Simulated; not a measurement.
# Nudged elastic band run: BrFH4Sn

input.yaml

```yaml
crystal:
  periodic: [false, false, false]
  atoms:
    - { symbol: Sn, position_ang: [-0.333405, -0.366668, -0.783014] }
    - { symbol: Br, position_ang: [1.366092, -1.23248, 0.933961] }
    - { symbol: H, position_ang: [-0.390678, -1.658797, -1.929547] }
    - { symbol: H, position_ang: [-1.824927, -0.183637, 0.045599] }
    - { symbol: H, position_ang: [0.335077, 1.059781, -1.463733] }
    - { symbol: H, position_ang: [0.702775, 0.816774, 1.687886] }
    - { symbol: F, position_ang: [0.145165, 1.565128, 1.508848] }
basis:
  gaussian: { orbitals: def2-SVP }
hamiltonian:
  xc: pbe
neb:
  order_check: false
  images: 7
  f_tol: 0.05
  max_iterations: 60
  final_atoms:
    - { symbol: Sn, position_ang: [-0.73853824, 0.19478813, -0.80570355] }
    - { symbol: Br, position_ang: [2.26244036, -1.12124266, 1.75171018] }
    - { symbol: H, position_ang: [-0.12104711, -1.40216007, -0.94564298] }
    - { symbol: H, position_ang: [-2.44883108, 0.28918518, -0.63860637] }
    - { symbol: H, position_ang: [-0.06525615, 1.3329097, -1.9058247] }
    - { symbol: H, position_ang: [1.2029377, -0.12503673, 1.5669579] }
    - { symbol: F, position_ang: [-0.0916065, 0.83165745, 0.97710952] }
  initial_path:
    images:
      - { positions_ang: [[-0.333405, -0.366668, -0.783014], [1.366092, -1.23248, 0.933961], [-0.390678, -1.658797, -1.929547], [-1.824927, -0.183637, 0.045599], [0.335077, 1.059781, -1.463733], [0.702775, 0.816774, 1.687886], [0.145165, 1.565128, 1.508848]] }
      - { positions_ang: [[-0.35889599, -0.31116276, -0.76512752], [1.43527901, -1.229697, 1.00182014], [-0.37490355, -1.63766847, -1.87198774], [-1.86350347, -0.14363266, 0.02652831], [0.32099991, 1.08880991, -1.47023778], [0.73527724, 0.7501819, 1.66768487], [0.10584584, 1.48327007, 1.41131971]] }
      - { positions_ang: [[-0.38438698, -0.25565751, -0.74724104], [1.50446601, -1.22691399, 1.06967928], [-0.35912909, -1.61653993, -1.81442847], [-1.90207993, -0.10362833, 0.00745763], [0.30692282, 1.11783883, -1.47674257], [0.76777948, 0.6835898, 1.64748374], [0.06652669, 1.40141213, 1.31379143]] }
      - { positions_ang: [[-0.40987797, -0.20015227, -0.72935456], [1.57365302, -1.22413099, 1.13753842], [-0.34335464, -1.5954114, -1.75686921], [-1.9406564, -0.06362399, -0.01161306], [0.29284574, 1.14686774, -1.48324735], [0.80028173, 0.61699771, 1.62728262], [0.02720753, 1.3195542, 1.21626314]] }
      - { positions_ang: [[-0.43536897, -0.14464703, -0.71146808], [1.64284002, -1.22134798, 1.20539756], [-0.32758018, -1.57428286, -1.69930994], [-1.97923286, -0.02361966, -0.03068375], [0.27876865, 1.17589665, -1.48975213], [0.83278397, 0.55040561, 1.60708149], [-0.01211163, 1.23769626, 1.11873485]] }
      - { positions_ang: [[-0.51116129, -0.05978824, -0.73502695], [1.79774011, -1.19632165, 1.34197571], [-0.27594691, -1.53125216, -1.5108932], [-2.09663241, 0.05458155, -0.1826644], [0.19276245, 1.21514992, -1.59377027], [0.9253224, 0.38154502, 1.59705059], [-0.03198535, 1.13618656, 1.08332852]] }
      - { positions_ang: [[-0.5869536, 0.02507055, -0.75858582], [1.95264019, -1.17129532, 1.47855387], [-0.22431364, -1.48822146, -1.32247646], [-2.21403197, 0.13278276, -0.33464506], [0.10675625, 1.25440318, -1.69778842], [1.01786084, 0.21268444, 1.5870197], [-0.05185906, 1.03467686, 1.04792219]] }
      - { positions_ang: [[-0.66274592, 0.10992934, -0.78214469], [2.10754028, -1.14626899, 1.61513203], [-0.17268038, -1.44519076, -1.13405972], [-2.33143152, 0.21098397, -0.48662571], [0.02075005, 1.29365644, -1.80180656], [1.11039927, 0.04382385, 1.5769888], [-0.07173278, 0.93316716, 1.01251585]] }
      - { positions_ang: [[-0.73853824, 0.19478813, -0.80570355], [2.26244036, -1.12124266, 1.75171018], [-0.12104711, -1.40216007, -0.94564298], [-2.44883108, 0.28918518, -0.63860637], [-0.06525615, 1.3329097, -1.9058247], [1.2029377, -0.12503673, 1.5669579], [-0.0916065, 0.83165745, 0.97710952]] }
```

Launched with:

```bash
$ dft run input.yaml --threads 2 --pin off --max-ram 3072MiB --backend cpu --events-out ev --progress --plain --runs-dir out
```

Output, in part (warnings, iteration lines, the closing report on the highest movable image, with atoms numbered from 0):

```
NEB end point (image 0): max|allowed force component| = 4.893e-3 eV/Å (the criterion of neb.relax_end_points is 1.000e-2)
NEB end point (image 8): max|allowed force component| = 2.456e-2 eV/Å (the criterion of neb.relax_end_points is 1.000e-2)
NEB iter   1: max|band force component| = 2.368e0 eV/Å  barrier→ = 1.1786 eV  barrier← = 0.7727 eV  Δτ_max = 0.2000 Å  (216 SCF iters)
NEB iter   2: max|band force component| = 1.966e0 eV/Å  barrier→ = 0.7843 eV  barrier← = 0.3784 eV  Δτ_max = 0.2000 Å  (214 SCF iters)
NEB iter   3: max|band force component| = 7.511e-1 eV/Å  barrier→ = 0.7246 eV  barrier← = 0.3187 eV  Δτ_max = 0.1060 Å  (200 SCF iters)
NEB iter   4: max|band force component| = 2.415e-1 eV/Å  barrier→ = 0.7007 eV  barrier← = 0.2948 eV  CI = image 5  Δτ_max = 0.1176 Å  (184 SCF iters)
NEB iter   5: max|band force component| = 3.751e-1 eV/Å  barrier→ = 0.7194 eV  barrier← = 0.3135 eV  CI = image 5  Δτ_max = 0.0586 Å  (186 SCF iters)
NEB iter   6: max|band force component| = 1.901e-1 eV/Å  barrier→ = 0.7157 eV  barrier← = 0.3098 eV  CI = image 5  Δτ_max = 0.0585 Å  (184 SCF iters)
NEB iter   7: max|band force component| = 1.831e-1 eV/Å  barrier→ = 0.7077 eV  barrier← = 0.3018 eV  CI = image 5  Δτ_max = 0.0582 Å  (182 SCF iters)
NEB iter   8: max|band force component| = 1.205e-1 eV/Å  barrier→ = 0.6987 eV  barrier← = 0.2928 eV  CI = image 5  Δτ_max = 0.0583 Å  (179 SCF iters)
NEB iter   9: max|band force component| = 9.478e-2 eV/Å  barrier→ = 0.6885 eV  barrier← = 0.2826 eV  CI = image 5  Δτ_max = 0.0583 Å  (177 SCF iters)
NEB iter  10: max|band force component| = 1.288e-1 eV/Å  barrier→ = 0.6778 eV  barrier← = 0.2719 eV  CI = image 5  Δτ_max = 0.0291 Å  (177 SCF iters)
NEB iter  11: max|band force component| = 7.793e-2 eV/Å  barrier→ = 0.6723 eV  barrier← = 0.2664 eV  CI = image 5  Δτ_max = 0.0583 Å  (183 SCF iters)
NEB iter  12: max|band force component| = 6.980e-2 eV/Å  barrier→ = 0.6616 eV  barrier← = 0.2557 eV  CI = image 5  Δτ_max = 0.0583 Å  (178 SCF iters)
NEB iter  13: max|band force component| = 6.688e-2 eV/Å  barrier→ = 0.6507 eV  barrier← = 0.2448 eV  CI = image 5  Δτ_max = 0.0582 Å  (177 SCF iters)
NEB iter  14: max|band force component| = 6.326e-2 eV/Å  barrier→ = 0.6403 eV  barrier← = 0.2344 eV  CI = image 5  Δτ_max = 0.0582 Å  (179 SCF iters)
NEB iter  15: max|band force component| = 5.920e-2 eV/Å  barrier→ = 0.6304 eV  barrier← = 0.2245 eV  CI = image 5  Δτ_max = 0.0582 Å  (180 SCF iters)
NEB iter  16: max|band force component| = 7.154e-2 eV/Å  barrier→ = 0.6218 eV  barrier← = 0.2159 eV  CI = image 5  Δτ_max = 0.0291 Å  (179 SCF iters)
NEB iter  17: max|band force component| = 4.670e-2 eV/Å  barrier→ = 0.6177 eV  barrier← = 0.2118 eV  CI = image 5  Δτ_max = 0.0582 Å  (183 SCF iters)
NEB iter  18: max|band force component| = 6.662e-2 eV/Å  barrier→ = 0.6113 eV  barrier← = 0.2054 eV  CI = image 5  Δτ_max = 0.1167 Å  (25 SCF iters)
NEB iter  19: max|band force component| = 1.747e-1 eV/Å  barrier→ = 0.6043 eV  barrier← = 0.1984 eV  CI = image 5  Δτ_max = 0.0582 Å  (185 SCF iters)
NEB iter  20: max|band force component| = 9.691e-2 eV/Å  barrier→ = 0.6034 eV  barrier← = 0.1975 eV  CI = image 5  Δτ_max = 0.1156 Å  (178 SCF iters)
NEB iter  21: max|band force component| = 1.037e-1 eV/Å  barrier→ = 0.6029 eV  barrier← = 0.1970 eV  CI = image 5  Δτ_max = 0.0584 Å  (181 SCF iters)
NEB iter  22: max|band force component| = 6.802e-2 eV/Å  barrier→ = 0.6027 eV  barrier← = 0.1968 eV  CI = image 5  Δτ_max = 0.0579 Å  (175 SCF iters)
NEB iter  23: max|band force component| = 6.361e-2 eV/Å  barrier→ = 0.6027 eV  barrier← = 0.1968 eV  CI = image 5  Δτ_max = 0.0581 Å  (160 SCF iters)
NEB iter  24: max|band force component| = 3.904e-2 eV/Å  barrier→ = 0.6027 eV  barrier← = 0.1968 eV  CI = image 5  Δτ_max = 0.0000 Å  (327 SCF iters)
Total energy: -78635.54448066 eV, -2889.8029585779 hartree
Atom 0 at    -0.467250    -0.013024    -0.651616 Å, force    -0.000535    -0.000881    -0.002512 eV/Å
Atom 1 at     2.149344    -0.521906     0.775109 Å, force     0.001051    -0.000467     0.000372 eV/Å
Atom 2 at    -0.458124    -1.709377    -0.913275 Å, force    -0.000373     0.000360    -0.000168 eV/Å
Atom 3 at    -2.097452     0.566550    -0.541507 Å, force     0.000449    -0.000343    -0.000547 eV/Å
Atom 4 at     0.469528     1.037404    -1.634037 Å, force    -0.000361     0.000214    -0.000135 eV/Å
Atom 5 at     0.747383     0.142960     1.508547 Å, force    -0.002701     0.001045    -0.000675 eV/Å
Atom 6 at    -0.343330     0.497495     1.456779 Å, force     0.002470     0.000072     0.003664 eV/Å
Dipole moment:    -0.480192     0.047835    -0.435618 e Å
```

The run converged. The band force fell under the threshold earlier too, but the program's further tests of the path sent the band on. A structure lower than the last end lies on the path between it and the top, so the climb from that side starts below the end, which may itself be a saddle point or a shallow side well. A vibrational analysis at the climbing image gives one clearly imaginary mode, 194i cm⁻¹: a first-order saddle point. The orbitals stay closed-shell, which can raise the energy where a bond breaks towards radicals; this wasn't checked here.

Final band (atoms are numbered from 1 in the order of the input):

```json
{"image": "0", "path coordinate (Å)": "0.00", "energy (eV)": "0.00", "Sn1–Br2 (Å)": "2.57", "H6–F7 (Å)": "0.95", "Sn1–F7 (Å)": "3.04"}
{"image": "1", "path coordinate (Å)": "0.70", "energy (eV)": "0.04", "Sn1–Br2 (Å)": "2.56", "H6–F7 (Å)": "0.95", "Sn1–F7 (Å)": "3.22"}
{"image": "2", "path coordinate (Å)": "1.39", "energy (eV)": "0.09", "Sn1–Br2 (Å)": "2.56", "H6–F7 (Å)": "0.95", "Sn1–F7 (Å)": "3.37"}
{"image": "3", "path coordinate (Å)": "2.09", "energy (eV)": "0.19", "Sn1–Br2 (Å)": "2.59", "H6–F7 (Å)": "0.95", "Sn1–F7 (Å)": "3.09"}
{"image": "4", "path coordinate (Å)": "2.78", "energy (eV)": "0.41", "Sn1–Br2 (Å)": "2.70", "H6–F7 (Å)": "0.98", "Sn1–F7 (Å)": "2.55"}
{"image": "5", "path coordinate (Å)": "3.48", "energy (eV)": "0.60", "Sn1–Br2 (Å)": "3.02", "H6–F7 (Å)": "1.15", "Sn1–F7 (Å)": "2.17"}
{"image": "6", "path coordinate (Å)": "4.22", "energy (eV)": "0.41", "Sn1–Br2 (Å)": "3.63", "H6–F7 (Å)": "1.60", "Sn1–F7 (Å)": "2.02"}
{"image": "7", "path coordinate (Å)": "4.97", "energy (eV)": "0.40", "Sn1–Br2 (Å)": "4.08", "H6–F7 (Å)": "1.69", "Sn1–F7 (Å)": "2.00"}
{"image": "8", "path coordinate (Å)": "5.71", "energy (eV)": "0.41", "Sn1–Br2 (Å)": "4.16", "H6–F7 (Å)": "1.71", "Sn1–F7 (Å)": "2.00"}
```

The run took 3.4 min on 2 threads of Arm Neoverse V2 (shared host), peak memory 0.14 GiB.
